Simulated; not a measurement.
A set of 12 reactions (ligand exchange), with CCSD(T)/CBS values in kJ/mol:

```csv
reaction,ΔE
`[Cl][GaH2]` + H₂S → `[SH][GaH2]` + HCl,24.6
`C[SiH2][SiH2]S` + CH₃SH → `CS[SiH2][SiH2]S` + CH₄,-70.2
`N=[C]([AlH2])[SiH3]` + `[OH][AlH][SiH3]` → `[SiH3][O][AlH][SiH3]` + `N=[CH][AlH2]`,-117.2
`C=C[N]([GeH3])[SiH2]Cl` + `S[Si](Cl)(Cl)Cl` → `Cl[SiH2]S[Si](Cl)(Cl)Cl` + `C=C[NH][GeH3]`,9.6
`C[N](C)[Hf]([Cl])([N](C)C)[N](C)C` + CH₃OH → `C[O][Hf]([Cl])([N](C)C)[N](C)C` + `CNC`,-64.6
`[AlH2][S]BS` + CH₃OH → `COBS` + `[AlH2][SH]`,-66.7
`[NH2][Al]([NH2])[O][SiH3]` + CH₃OH → `C[O][Al]([NH2])[NH2]` + `O[SiH3]`,34.3
`C=C[N]([GeH3])[SiH2]Cl` + `O=CO` → `O=C[O][GeH3]` + `C=CN[SiH2]Cl`,-20.1
`B[Se]CC` + `CNCF` → `BN(C)CF` + `CC[SeH]`,-42.6
`F[SiH2][CH2][SnH2][F]` + `OC(F)(F)F` → `[F][SnH2][O]C(F)(F)F` + `C[SiH2]F`,-41.2
`N[Si@H](Cl)O[Si@@H](N)O` + `N[SiH](N)F` → `N[Si@H](F)N[Si@@H](N)Cl` + `N[SiH](O)O`,55.9
`C[SiH2]OB(N)F` + `[NH2][SnH3]` → `C[SiH2][NH][SnH3]` + `NB(O)F`,41.0
```

Computed with an electronic-structure code on PBE0-D4/def2-TZVP structures; ΔE is electronic, products minus reactants. CBS: MP2 limit from def2 TZ/QZ plus the TZ coupled-cluster correction, frozen cores. This one scheme is used for every species. DFT in def2-TZVPP. B3LYP here is the variant with VWN-RPA as its local correlation; programs differ in this. Elements past krypton have def2 core potentials. For Ga, Ge, Hf, Se, Sn outer-core shells are correlated without core-valence functions, which leaves a few kJ/mol of doubt a bond. Scalar relativity is left out up to krypton. Each species was taken in one conformer, which may not be the lowest.

(1) Give the mean, mean absolute and largest difference (level minus CCSD(T)/CBS, kJ/mol) for: PBE-D4, r2SCAN-D4, B3LYP-D4, ωB97X-V, ωB97M-V, B2PLYP, PBE, r2SCAN, PBE0, HF/def2-TZVPP, MP2/def2-TZVPP, CCSD/def2-TZVPP, MP2/def2-QZVPP, MP2/CBS(def2). (Best estimate.)

The largest T1 diagnostic in the set is 0.016, for `O=CO` (customary mark 0.02).

CCSD(T)/CBS is a level of theory with its own doubt, and the functionals carry their triple-zeta basis error, so these figures describe this set and don't rank the functionals.

## Answers

(1) Computed: 
```
          level  mean  mean absolute  largest
         PBE-D4  -0.4            5.9     20.4
      r2SCAN-D4  -1.7            4.0     -8.9
       B3LYP-D4  -2.4            4.1     -7.8
        ωB97X-V  -2.1            4.5     -8.3
        ωB97M-V  -1.8            3.7     -7.0
         B2PLYP  -2.2            5.5    -11.4
            PBE  -0.9            6.8     19.0
         r2SCAN  -2.0            4.4    -10.9
           PBE0  -1.1            4.9    -10.8
  HF/def2-TZVPP  -4.8           16.4    -31.7
 MP2/def2-TZVPP   0.3            1.9      4.3
CCSD/def2-TZVPP  -0.2            4.1      9.5
 MP2/def2-QZVPP   0.0            2.0     -5.4
  MP2/CBS(def2)   0.0            2.6     -7.7
```

Wall-clock times of runs on species here (2 to 29 atoms): PBE-D4/def2-TZVPP single point (45 runs), 0.2 to 12 s each on 2 to 11 threads, plus one NVIDIA H100 GPU for 7 of the runs; B3LYP-D4/def2-TZVPP single point (45 runs), 0.25 to 19 s each on 2 to 11 threads, plus one NVIDIA H100 GPU for 7 of the runs; B97M-V/def2-TZVPP single point (33 runs), 0.55 to 26 s each on 2 to 11 threads, plus one NVIDIA H100 GPU for 2 of the runs; MP2/def2-QZVPP single point (36 runs), 3.8 to 88 s each on 2 to 11 threads, plus one NVIDIA H100 GPU for 9 of the runs; PBE0-D4/def2-TZVP relaxation (45 runs), 0.6 s to 5.1 min each on 2 to 11 threads, plus one NVIDIA H100 GPU for 9 of the runs; PBE0-D4/def2-TZVP vibrational analysis (31 runs), 1.5 s to 2.9 min each on 2 to 4 threads. They ran on various AMD EPYC, Arm Neoverse and Intel Xeon processors (where recorded). Some hosts and some GPUs were shared with other jobs. The program was a development build.
